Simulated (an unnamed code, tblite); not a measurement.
Forces on BiC₈⁺ at its PBE-D4/def2-SVP geometry. Charge 1, multiplicity 1.

In the def2 sets Bi takes a core potential; there is no spin–orbit coupling. The xTB rows come from tblite. The restricted singlet is unstable towards broken spin symmetry at other levels; at PBE-D4/def2-TZVP this wasn't settled. Another isomer (singlet) lies 0.96 eV lower at PBE0-D4/def2-TZVP; other spin states weren't run for this one.

GFN1-xTB (tblite), largest force 2.22 eV/Å:

```xyz
9
positions Å, forces eV/Å
Bi   -2.555    1.343   -0.837    0.785   -0.414    0.257
C    -1.872   -0.744   -0.571    1.932   -0.688    0.231
C     0.558    1.695    0.315   -2.015    0.488   -0.806
C     1.548    0.911    0.819    0.357   -0.916   -0.461
C     1.405   -1.491    0.427   -0.845   -0.009   -0.704
C     0.385   -1.928   -0.186    0.637    0.392    0.787
C     1.960   -0.279    0.675   -0.699    0.821    0.198
C    -0.539    2.012   -0.219    1.494   -1.116    0.891
C    -0.890   -1.521   -0.424   -1.647    1.440   -0.393
```

GFN2-xTB (tblite), largest force 2.23 eV/Å:

```
Bi 0.313 -0.166 0.103
C 2.063 -0.801 0.275
C -1.439 0.065 -0.518
C -0.218 -0.407 -0.713
C -0.420 0.653 -0.470
C -0.126 0.586 0.601
C -0.901 0.042 0.037
C 1.660 -1.158 0.944
C -0.932 1.185 -0.259
```

PBE-D4/def2-TZVP (unnamed code), largest force 0.67 eV/Å:

```
Bi 0.462 -0.243 0.152
C 0.576 -0.269 0.058
C -0.377 -0.100 -0.231
C -0.137 -0.613 -0.208
C -0.603 0.190 -0.224
C 0.308 0.525 0.264
C -0.518 0.397 -0.143
C 0.488 -0.291 0.291
C -0.200 0.404 0.041
```

Wall-clock times with 9 atoms in the input: PBE-D4/def2-TZVP single point in the unnamed code, 5 s on 4 threads, on Arm Neoverse V2. The hosts were shared with other jobs. The unnamed code was a development build.
